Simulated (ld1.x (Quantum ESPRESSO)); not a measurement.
Scattering properties, TM potential for francium (Fr)

Fr, norm-conserving Troullier–Martins (Kleinman–Bylander form), made with ld1.x (Quantum ESPRESSO) 7.5 (PBEsol, scalar-relativistic). Core [Xe] 4f14 5d10, reference 6s2 6p6 7s1 7p0. Waves: 6s (bound): rc 2.30 bohr; 6p (bound): rc 2.85 bohr; 5f channel at 0.1 Ry: rc 2.35 bohr; 6d channel at 0.15 Ry: rc 2.80 bohr. Local part: the d channel. Core correction: Bessel-smoothed model core inside 1.65 bohr.

Occupied shells without a wave of their own: 7s. They enter only through the test configuration that unscreens the potential, and ld1.x also counts them in the model core charge.

The phase is arctan(r·u′/u) with u = r·R(r), unwrapped; energies in Ry, scanned from -4 to 5 Ry. A pole is an energy at which the radial function vanishes at the test radius. The pseudo phase is shifted by a multiple of π to meet the all-electron one at the reference energy, and phase errors are pseudo minus all-electron; the curves can meet again beyond the range given. Levels narrower than the energy grid can be missing from the lists of poles.

Problem. For each channel, where are the poles, and over which energies does the pseudopotential scatter like the atom?

Solution.

```csv
channel,radius (bohr),reference energy (Ry),"poles, all-electron","poles, pseudo",unbroken range about the reference energy with phases within 0.05 rad,phase error 1 Ry above the reference energy (rad)
s,3.09,-2.10,"-1.92, 3.63","-1.92, 2.05",below -0.1,-0.004
p,3.09,-0.90,-0.38,"-0.38, 4.46",below 1.3,-0.004
d,3.09,0.15,1.73,1.67,below 3.0,-0.005
f,3.09,0.10,"1.10, 4.91",1.20,below 0.5,+0.052
```

ld1.x takes every shell without a wave as core, so the model core holds the 7s electrons as well and exchange and correlation see them twice. This cancels in the reference configuration, but the file is broken for other ones, and its errors say nothing about a proper core correction.

Phases in the d channel:

| E (Ry) | all-electron | pseudo |
| --- | --- | --- |
| -4.00 | 1.409 | 1.403 |
| -3.76 | 1.401 | 1.398 |
| -3.52 | 1.394 | 1.391 |
| -3.28 | 1.386 | 1.384 |
| -3.04 | 1.378 | 1.376 |
| -2.80 | 1.369 | 1.367 |
| -2.56 | 1.359 | 1.357 |
| -2.32 | 1.346 | 1.345 |
| -2.08 | 1.332 | 1.331 |
| -1.84 | 1.315 | 1.313 |
| -1.60 | 1.293 | 1.292 |
| -1.36 | 1.266 | 1.264 |
| -1.12 | 1.230 | 1.228 |
| -0.88 | 1.179 | 1.177 |
| -0.64 | 1.102 | 1.101 |
| -0.40 | 0.974 | 0.972 |
| -0.16 | 0.724 | 0.723 |
| 0.08 | 0.179 | 0.179 |
| 0.32 | -0.607 | -0.608 |
| 0.56 | -1.075 | -1.078 |
| 0.80 | -1.292 | -1.296 |
| 1.04 | -1.409 | -1.414 |
| 1.28 | -1.483 | -1.489 |
| 1.52 | -1.535 | -1.543 |
| 1.76 | -1.576 | -1.586 |
| 2.00 | -1.611 | -1.623 |
| 2.24 | -1.643 | -1.659 |
| 2.48 | -1.674 | -1.695 |
| 2.72 | -1.706 | -1.736 |
| 2.96 | -1.743 | -1.787 |
| 3.20 | -1.787 | -1.856 |
| 3.44 | -1.846 | -1.964 |
| 3.68 | -1.931 | -2.166 |
| 3.92 | -2.070 | -2.622 |
| 4.16 | -2.337 | -3.480 |
| 4.40 | -2.900 | -4.067 |
| 4.64 | -3.657 | -4.317 |
| 4.88 | -4.100 | -4.442 |

Time and hardware: the calculation behind this needed 1.3 s of wall time on one thread (processor not recorded).
